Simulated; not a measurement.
System: CH$_{5}$SSi, charge 0, doublet. CH5SSi (SMILES [CH2]S[SiH3], doublet).
B3LYP-D3(BJ)/def2-TZVP minimum from the program:
```xyz
8

Si     1.1936    -0.0449     0.6178
S     -0.4126    -0.1771    -0.8076
C     -1.7405     0.3969     0.1212
H      2.3938    -0.5236    -0.0979
H      1.3713     1.3543     1.0661
H      0.9090    -0.8951     1.7954
H     -2.7012     0.4359    -0.3675
H     -1.6388     0.7092     1.1487
```
Charge 0, spin multiplicity 2.

Total energies in hartree. Open shells are spin-unrestricted; no spin-orbit coupling. Cores are frozen in correlated methods. No relativity. For partners of very few electrons the exact lower level stands in for a higher one.

```csv
species,HF/cc-pV(T+d)Z,CCSD(T)/cc-pV(T+d)Z,HF/cc-pV(Q+d)Z,CCSD(T)/cc-pV(Q+d)Z,CCSD(T)/cc-pV(D+d)Z,CCSDT(Q)/cc-pV(D+d)Z
"1: CH5SSi (SMILES [SiH3]S[CH2], doublet)",-727.26559,-727.78813,-727.27551,-727.83019,-727.64588,-727.64801
2: Si (triplet),-288.85649,-288.93344,-288.85845,-288.93781,-288.91643,-288.91690
3: S (triplet),-397.50938,-397.65444,-397.51264,-397.66785,-397.60412,-397.60456
4: C (triplet),-37.69157,-37.78076,-37.69331,-37.78654,-37.76038,-37.76071
5: H (doublet),-0.49981,-0.49981,-0.49995,-0.49995,-0.49928,-0.49928
```

Problem. Work out the atomisation energy (electronic, to ground-state atoms) in kcal/mol: take Hartree-Fock from cc-pV(Q+d)Z, extrapolate the CCSD(T) correlation energy as X^-3 (X = 3, 4), and add CCSDT(Q) - CCSD(T) in cc-pV(D+d)Z. 1 hartree = 627.51 kcal/mol.

Solution. 
Species 1: correlation (64·(-0.55468) - 27·(-0.52254))/37 = -0.57813; step -0.00213; E1 = -727.27551 + (-0.57813) + (-0.00213) = -727.85577
Species 2: correlation (64·(-0.07936) - 27·(-0.07695))/37 = -0.08112; step -0.00047; E2 = -288.85845 + (-0.08112) + (-0.00047) = -288.94004
Species 3: correlation (64·(-0.15521) - 27·(-0.14506))/37 = -0.16262; step -0.00044; E3 = -397.51264 + (-0.16262) + (-0.00044) = -397.67570
Species 4: correlation (64·(-0.09323) - 27·(-0.08919))/37 = -0.09618; step -0.00033; E4 = -37.69331 + (-0.09618) + (-0.00033) = -37.78982
Species 5: correlation (64·(0.00000) - 27·(0.00000))/37 = 0.00000; step +0.00000; E5 = -0.49995 + (0.00000) + (+0.00000) = -0.49995
-1·E1 +1·E2 +1·E3 +1·E4 +5·E5 = 0.95046 hartree = 596.4 kcal/mol.
